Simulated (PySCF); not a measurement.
Electron correlation in Ra (radium, neutral)

[Rn] 6d2, high-spin 3F determinant (an excited configuration). Calculation: PySCF 2.14, in aug-cc-pVDZ-X2C (9s8p6d1f, 70 functions); the spin-free X2C one-electron Hamiltonian (Gaussian nucleus). Frozen: [Rn]; 2 electrons correlated.

With two correlated electrons CCSD is exact within the correlated space (frozen core and kept virtual orbitals).

```json
{"level": "CCSD", "correlation energy (mhartree)": "-1.85"}
```

Diagnostics: T1 = 0.014, D1 = 0.0205, largest double amplitude 0.073.

Spin-orbit coupling, absent here, splits the open shell strongly.

Cost of the coupled-cluster step: of the order of 0.4 core-seconds, for 2 correlated electrons.

Iterations:

```
CC2 = 0
CCSD nocc = (np.int64(2), np.int64(0)), nmo = (27, 27)
frozen orbitals [[0, 1, 2, 3, 4, 5, 6, 7, 8, 9, 10, 11, 12, 13, 14, 15, 16, 17, 18, 19, 20, 21, 22, 23, 24, 25, 26, 27, 28, 29, 30, 31, 32, 33, 34, 35, 36, 37, 38, 39, 40, 41, 42], [0, 1, 2, 3, 4, 5, 6, 7, 8, 9, 10, 11, 12, 13, 14, 15, 16, 17, 18, 19, 20, 21, 22, 23, 24, 25, 26, 27, 28, 29, 30, 31, 32, 33, 34, 35, 36, 37, 38, 39, 40, 41, 42]]
max_cycle = 100
direct = 0
conv_tol = 1e-08
conv_tol_normt = 1e-06
diis_space = 8
diis_start_cycle = 0
Init t2, MP2 energy = -0.00082329696298483
Init E_corr(UCCSD) = -0.000823296964656322
cycle = 1  E_corr(UCCSD) = -0.00126901179265249  dE = -0.000445714828  norm(t1,t2) = 0.0241207
cycle = 2  E_corr(UCCSD) = -0.00151447958194317  dE = -0.000245467789  norm(t1,t2) = 0.0144353
cycle = 3  E_corr(UCCSD) = -0.00184930028661682  dE = -0.000334820705  norm(t1,t2) = 0.00904744
cycle = 4  E_corr(UCCSD) = -0.00184781527723466  dE = 1.48500938e-06  norm(t1,t2) = 0.00212663
cycle = 5  E_corr(UCCSD) = -0.00184899877371081  dE = -1.18349648e-06  norm(t1,t2) = 0.000269304
cycle = 6  E_corr(UCCSD) = -0.0018484009349806  dE = 5.9783873e-07  norm(t1,t2) = 5.13969e-05
cycle = 7  E_corr(UCCSD) = -0.00184842388954869  dE = -2.29545681e-08  norm(t1,t2) = 2.38311e-06
cycle = 8  E_corr(UCCSD) = -0.00184842508341451  dE = -1.19386582e-09  norm(t1,t2) = 7.45881e-08
UCCSD converged
E(UCCSD) = -24971.6699215393  E_corr = -0.00184842508341451
```
